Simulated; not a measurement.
Input (B97M-V/def2-TZVPD):

Input:
```yaml
crystal:
  periodic: [false, false, false]
  atoms:
    - {symbol: C, position_ang: [2.37448486, -0.15503222, 0.29547570]}
    - {symbol: C, position_ang: [1.01288533, -0.26398422, 0.20053783]}
    - {symbol: C, position_ang: [0.06029789, 0.67171240, -0.24689672]}
    - {symbol: C, position_ang: [-1.33713357, 0.45997030, -0.30670933]}
    - {symbol: C, position_ang: [-2.12531577, -0.61491495, 0.01931057]}
    - {symbol: H, position_ang: [2.98093580, -0.97328610, 0.66412678]}
    - {symbol: H, position_ang: [2.89600473, 0.75290023, 0.00569068]}
    - {symbol: H, position_ang: [0.59759750, -1.22179676, 0.51971173]}
    - {symbol: H, position_ang: [0.42439930, 1.64258659, -0.57609986]}
    - {symbol: H, position_ang: [-1.88989010, 1.32306638, -0.68688310]}
    - {symbol: H, position_ang: [-3.20024188, -0.56775277, -0.10578297]}
    - {symbol: H, position_ang: [-1.72011772, -1.54222548, 0.40892849]}
basis:
  gaussian:
    orbitals: def2-TZVPD
hamiltonian:
  xc: {name: B97M-V}
total_charge: -1
output: {forces: true}
```

End of the output:

```
reference -5300.12133514 eV, -194.7758665150 hartree; 19, 19 occupied and 229, 229 virtual orbitals, 1227 factors
Total energy: -5300.12133514 eV, -194.7758665150 hartree
Atom 0 at     2.374485    -0.155032     0.295476 Å, force    -0.089476    -0.021914    -0.000683 eV/Å
Atom 1 at     1.012885    -0.263984     0.200538 Å, force    -0.066953     0.114109    -0.049651 eV/Å
Atom 2 at     0.060298     0.671712    -0.246897 Å, force    -0.016736    -0.156912     0.057410 eV/Å
Atom 3 at    -1.337134     0.459970    -0.306709 Å, force     0.085367     0.004919     0.006672 eV/Å
Atom 4 at    -2.125316    -0.614915     0.019311 Å, force     0.056405     0.057603    -0.016057 eV/Å
Atom 5 at     2.980936    -0.973286     0.664127 Å, force    -0.057410     0.086132    -0.038164 eV/Å
Atom 6 at     2.896005     0.752900     0.005691 Å, force    -0.042239    -0.067338     0.021137 eV/Å
Atom 7 at     0.597598    -1.221797     0.519712 Å, force     0.025264     0.063911    -0.021542 eV/Å
Atom 8 at     0.424399     1.642587    -0.576100 Å, force    -0.021595    -0.065653     0.022564 eV/Å
Atom 9 at    -1.889890     1.323066    -0.686883 Å, force     0.052352    -0.075111     0.033509 eV/Å
Atom 10 at    -3.200242    -0.567753    -0.105783 Å, force     0.107087    -0.003431     0.011985 eV/Å
Atom 11 at    -1.720118    -1.542225     0.408928 Å, force    -0.032065     0.063685    -0.027181 eV/Å
Dipole moment:    -0.006649     0.073445    -0.028318 e Å
```
